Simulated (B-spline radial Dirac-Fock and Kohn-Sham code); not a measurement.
# The N5-O23O23 Auger spectrum of Cf³⁺

System: californium as Cf³⁺, 1s2 2s2 2p6 3s2 3p6 3d10 4s2 4p6 4d10 4f14 5s2 5p6 5d10 5f9 6s2 6p6, inside a Watson sphere of charge -3 and radius 2.2 Å (a model of the Madelung potential; inside it an electron's potential energy is raised by 19.6 eV).

The run's input, task.json:

```json
{"items": [{
  "Z": 98,
  "q": 3,
  "cfg": [[1, 0, 2], [2, 0, 2], [2, 1, 6], [3, 0, 2], [3, 1, 6], [3, 2, 10], [4, 0, 2], [4, 1, 6], [4, 2, 10], [4, 3, 14], [5, 0, 2], [5, 1, 6], [5, 2, 10], [5, 3, 9], [6, 0, 2], [6, 1, 6]],
  "A": 251,
  "rrms": 5.8435,
  "watson": [-3, 2.2],
  "do": ["binding", "quiet", "double"]
}]}
```

Launch: `python xray_run.py task.json out`

Calculated with an atomic code on a B-spline grid, using multi-electron Dirac-Fock with separately optimised hole states, Breit and Lamb-shift corrections added in first order. The two-hole levels come from diagonalising the Coulomb interaction among the jj configurations; intensities are independent-particle Coulomb rates. Kinetic energies are from the vacuum level. Electron correlation is not included. Open outer shells are spectators and are not coupled to the holes.

```
kinetic energy (eV)  J  leading jj holes (weight)  leading LS term (weight)
              209.4  0                O2O2 (1.00)                ³P0 (0.64)
              294.6  2                O2O3 (1.00)                ¹D2 (0.69)
              297.7  1                O2O3 (1.00)                ³P1 (1.00)
              374.4  0                O3O3 (1.00)                ¹S0 (0.64)
              380.3  2                O3O3 (1.00)                ³P2 (0.69)
```

The intensity is shared as follows: 294.6 eV 69.7 %, 380.3 eV 19.4 %, 209.4 eV 6.6 %, 297.7 eV 2.7 %, 374.4 eV 1.7 %.

The strongest line, by its leading LS label ¹D2, lies at 294.6 eV. The mean weight of the leading component is 1.00 in jj and 0.73 in LS coupling, so jj labels describe these levels better.
